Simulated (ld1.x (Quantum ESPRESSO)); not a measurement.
**Transferability test, RRKJ potential for Ta (Z = 73)**

ld1.x (Quantum ESPRESSO) 7.5 input, shortened:

```
&input
   title='Ta', zed=73., rel=1, dft='PZ', iswitch=3,
   config='[Xe] 4f14 5d3 6s1 6p0'
 /
 &inputp
   pseudotype=2, tm=.false., rho0=0.02, lloc=0,
   nlcc=.true., rcore=1.10
 /
3
5P  2  1   6.00   0.00  2.10  2.10  0.0
5D  3  2   3.00   0.00  2.05  2.05  0.0
5S  1  0   2.00   0.00  1.90  1.90  0.0
 &test
   configts(1)='5s2 5p6 5d3 6s1 6p0'
 /
```

Occupied shells without a wave of their own: 6s. They enter only through the test configuration that unscreens the potential, and ld1.x also counts them in the model core charge.

Energies are relative to the spin-unpolarised reference configuration 5s2 5p6 5d3 6s1 6p0; without spin polarisation the order of configurations can differ from experiment. Spin-polarised rows fill each open shell by Hund’s rule, majority spin first.

ld1.x takes every shell without a wave as core, so the model core holds the 6s electrons as well and exchange and correlation see them twice. This cancels in the reference configuration, but the file is broken for other ones, and its errors say nothing about a proper core correction.

```tsv
valence configuration	charge	ΔE all-electron (eV)	error AE − PS (meV)
5s2 5p6 5d3 6s2 6p0	0	-8.702	+2314
5s2 5p6 5d3 6s0 6p0	+2	15.309	-3716
5s2 5p6 5d2 6s0 6p0	+3	39.236	-5025
5s2 5p6 5d4 6s0 6p0	+1	1.465	-2769
5s2 5p6 5d3 6s1.5 6p0	+0.5	-5.138	+1300
5s1 5p6 5d3 6s2 6p0	+1	70.747	+3473
5s2 5p6 5d3 6s1 6p1	0	-4.442	-106
5s2 5p6 5d3 6s1 6p0 (spin-polarised)	+1	-1.976	-127
5s2 5p6 5d3 6s2 6p0 (spin-polarised)	0	-9.749	+2218
```

Levels in the configuration 5s2 5p6 5d3 6s1 6p1:

```json
{"level": "5s", "all-electron (eV)": "-74.722", "pseudo (eV)": "-74.672"}
{"level": "5p", "all-electron (eV)": "-41.086", "pseudo (eV)": "-41.030"}
{"level": "5d", "all-electron (eV)": "-5.102", "pseudo (eV)": "-5.031"}
{"level": "6s", "all-electron (eV)": "-6.614", "pseudo (eV)": "-9.213"}
{"level": "6p", "all-electron (eV)": "-2.219", "pseudo (eV)": "-2.096"}
```

These tests converged, but a pseudo level misses the all-electron one widely, so the file describes the atom poorly there or has found another state: 5s2 5p6 5d3 6s2 6p0: 6s by 1.8 eV; 5s2 5p6 5d3 6s0 6p0: empty 6s by 4.6 eV; 5s2 5p6 5d2 6s0 6p0: empty 6s by 6.1 eV; 5s2 5p6 5d4 6s0 6p0: empty 6s by 3.3 eV; 5s2 5p6 5d3 6s1.5 6p0: 6s by 2.3 eV; 5s1 5p6 5d3 6s2 6p0: 6s by 3.2 eV; 5s2 5p6 5d3 6s1 6p1: 6s by 2.6 eV.

The potential misses its own reference levels by up to 2.9 eV, so it is not fit for use.

Timing: the run behind this took 2.4 s of wall time on one thread (processor not recorded).
